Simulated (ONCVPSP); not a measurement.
## Br: ONCV pseudisation with LDA (Perdew-Zunger), scalar-relativistic reference atom.

Input for ONCVPSP 4.0.1:

```
# ATOM AND REFERENCE CONFIGURATION
# atsym  z   nc   nv     iexc    psfile
  Br 35.00    6    2        3      upf
#
#   n    l    f
    1    0    2.00
    2    0    2.00
    2    1    6.00
    3    0    2.00
    3    1    6.00
    3    2   10.00
    4    0    1.00
    4    1    6.00
#
# PSEUDOPOTENTIAL AND OPTIMIZATION
# lmax
    2
#
#   l,   rc,      ep,       ncon, nbas, qcut
    0    1.10    0.00    4    7    5.50
    1    1.20    0.00    3    6    6.20
    2    0.90    0.21    4    8   12.40
#
# LOCAL POTENTIAL
# lloc, lpopt,  rc(5),   dvloc0
    4    4    0.55    1.00
#
# VANDERBILT-KLEINMAN-BYLANDER PROJECTORs
# l, nproj, debl
    0    3    2.10
    1    2    0.50
    2    2    2.40
#
# MODEL CORE CHARGE
# icmod, fcfact, rcfact
    3    4.00    1.15
#
# LOG DERIVATIVE ANALYSIS
# epsh1, epsh2, depsh
   -2.00    5.00    0.02
#
# OUTPUT GRID
# rlmax, drl
    6.00    0.01
#
# TEST CONFIGURATIONS
# ncnf
    4
# nvcnf
#   n    l    f
    2
    4    0    2.00
    4    1    5.00
#
    2
    4    0    2.00
    4    1    4.00
#
    2
    4    0    2.00
    4    1    3.00
#
    2
    4    0    2.00
    4    1    1.00
#
```

Command:

```bash
oncvpsp.x < Br.dat > Br.out
```

Output (shortened: citation, most of the input echo, consistency checks and plot data are left out):

```
ONCVPSP  (Optimized Norm-Conservinng Vanderbilt PSeudopotential)
scalar-relativistic version 4.0.1

#   n    l    f        energy (Ha)
    1    0    2.00    -4.8867482E+02
    2    0    2.00    -6.3653597E+01
    2    1    6.00    -5.6204408E+01
    3    0    2.00    -8.7741341E+00
    3    1    6.00    -6.4223336E+00
    3    2   10.00    -2.5182282E+00
    4    0    1.00    -7.7608554E-01
    4    1    6.00    -3.1595811E-01

Reference configufation results
  iterations    25
  all-electron total energy (Ha)   -2.60265731D+03

Begin loop to  construct optimized pseudo wave functions
and semi-local pseudopoentials for all angular momenta

   Wellstate for l =  0  n =  5
     eigenvalue =   1.3239
     asymptotic potential =   1.8239
     half-point radius =  2.5039

   Wellstate for l =  0  n =  6
     eigenvalue =   3.4239
     asymptotic potential =   3.9239
     half-point radius =  2.7688

Calculating optimized projector #   1

 for l=   0

    Fraction of norm inside rc  0.153046
    Optimizing pswf for qcut=   5.52 a_B^-1,  ecut=  15.22 Ha

optimize: ERROR ps0norm > uunorm, code will stop
```

The run stopped because the continuity conditions at rc already need more norm inside rc than the all-electron wave has, so norm conservation cannot be met.

The run took about 0.22 s on one core of a shared server CPU.
